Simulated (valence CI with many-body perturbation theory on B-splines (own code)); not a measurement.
# Rf91+: fill in the table

Calculated by valence CI with perturbative core correlation (CI+MBPT): three valence electrons over a frozen Dirac-Fock core [Ne], radial functions for each j: 11 s, 11 p, 10 d, 8 f, 5 g, 2 h, with the one-electron correlation potential Σ1 (screened to all orders), the two-electron term Σ2, the three-electron term Σ3, Breit, model QED; selected single and double excitations, second order for the rest, scaled by the run's own slope (own B-spline code, finite nucleus).

The last digits are not significant, and no measured levels were compared; by estimate large intervals hold to a few tenths of a per cent, small ones and those within an open d or f shell to about a per cent.

```
                     Level  E (eV)
        (3s^2 3p1/2) J=1/2     0.0
        (3s 3p1/2^2) J=1/2   299.8
        (3s^2 3p3/2) J=3/2       ?
(3s 3p1/2 3p3/2) J=3/2 [a]       ?
    (3s 3p1/2 3p3/2) J=5/2  2279.3
(3s 3p1/2 3p3/2) J=3/2 [b]  2300.8
    (3s 3p1/2 3p3/2) J=1/2  2326.4
        (3s^2 3d3/2) J=3/2       ?
(3s 3p1/2 3d3/2) J=3/2 [a]  2571.5
    (3s 3p1/2 3d3/2) J=5/2       ?
     (3p1/2^2 3p3/2) J=3/2       ?
    (3s 3p1/2 3d3/2) J=1/2       ?
(3s 3p1/2 3d3/2) J=3/2 [b]  2672.9
        (3s^2 3d5/2) J=5/2  2741.7
     (3p1/2^2 3d3/2) J=3/2  2931.2
(3s 3p1/2 3d5/2) J=5/2 [a]  2995.3
    (3s 3p1/2 3d5/2) J=7/2  3020.3
(3s 3p1/2 3d5/2) J=5/2 [b]  3036.5
    (3s 3p1/2 3d5/2) J=3/2  3040.5
     (3p1/2^2 3d5/2) J=5/2  3350.1
```

Levels are named by their leading jj configuration (3d3/2^4 stands for four electrons in 3d with j = 3/2), which in mixed levels can hold well under half, so a name can repeat and another be missing. Letters in brackets count levels of one name in rising energy.

Q: The levels stand in rising order. What does the calculation give for the missing energies?

A: (3s^2 3p3/2) J=3/2 2002.0; (3s 3p1/2 3p3/2) J=3/2 [a] 2249.8; (3s^2 3d3/2) J=3/2 2376.0; (3s 3p1/2 3d3/2) J=5/2 2603.3; (3p1/2^2 3p3/2) J=3/2 2606.9; (3s 3p1/2 3d3/2) J=1/2 2649.5.

Cost: the calculation behind this took 77 s of wall time on one thread of Arm Neoverse V1. The host was shared with other jobs, which can slow a run.
